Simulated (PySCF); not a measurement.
Geometry (Å), atoms numbered from 1 in this order:
```xyz
11

O    -2.694    0.565    0.451
C    -1.818   -0.251    0.311
C    -0.409    0.069    0.067
C     0.615   -0.904   -0.094
C     1.836   -0.342   -0.308
S     1.739    1.365   -0.314
C     0.073    1.351   -0.031
H    -2.042   -1.338    0.361
H     0.444   -1.972   -0.051
H     2.784   -0.834   -0.462
H    -0.499    2.262    0.054
```

Geometry: PBE0-D3(BJ)/def2-TZVP; GIAO shifts from PySCF 2.14.0 with density-fitted response routines, gas phase, non-relativistic, averaged over equivalent atoms.

At KT3/pcSseg-2 (315 basis functions, 77 s wall time on 1 thread of an AMD EPYC 7R43 64-Core, shared host):
```
atoms  δ (ppm)
   O1    576.8
   C2    176.5
   C3    142.3
   C7    128.2
   C4    127.5
   C5    123.8
   S6    255.9
   H8    10.32
  H11     8.24
   H9     7.58
  H10     7.25
```

Shifts are taken against calculated references (same method and geometry level): ¹⁷O (σref 325.30) vs H2O; TMS for ¹³C (σref 183.24) and ¹H (σref 31.63); ³³S (σref 535.12) against CS2.

**Question.** Predict the values at PBE0/pcSseg-2 on the same geometry.

**Answer.** 
```json
{"atoms": "O1", "δ at PBE0/pcSseg-2": "640.7", "change": "+63.9"}
{"atoms": "C2", "δ at PBE0/pcSseg-2": "193.2", "change": "+16.7"}
{"atoms": "C3", "δ at PBE0/pcSseg-2": "152.6", "change": "+10.3"}
{"atoms": "C7", "δ at PBE0/pcSseg-2": "142.5", "change": "+14.3"}
{"atoms": "C4", "δ at PBE0/pcSseg-2": "139.0", "change": "+11.5"}
{"atoms": "C5", "δ at PBE0/pcSseg-2": "136.4", "change": "+12.6"}
{"atoms": "S6", "δ at PBE0/pcSseg-2": "270.2", "change": "+14.3"}
{"atoms": "H8", "δ at PBE0/pcSseg-2": "10.40", "change": "+0.08"}
{"atoms": "H11", "δ at PBE0/pcSseg-2": "8.51", "change": "+0.27"}
{"atoms": "H9", "δ at PBE0/pcSseg-2": "7.77", "change": "+0.19"}
{"atoms": "H10", "δ at PBE0/pcSseg-2": "7.46", "change": "+0.21"}
```

Referencing at the same level of theory: ¹⁷O (σ = 329.54 ppm) vs H2O; TMS for ¹³C (σ = 186.03 ppm), ¹H (σ = 31.52 ppm); CS2 for ³³S (σ = 512.98 ppm).

The largest change is at O1 (aldehyde oxygen). Cost: 315 basis functions, 48 s wall time on 1 thread of an AMD EPYC 7R43 64-Core, shared host. The order of the carbon signals is the same at both levels.

Unscaled 17O shifts of doubly bonded oxygen tend to come out too high, by tens of ppm or more. Experimental scales use liquid or dissolved standards, which lie at an offset from isolated H2O (liquid H2O: subtract about 36 ppm).
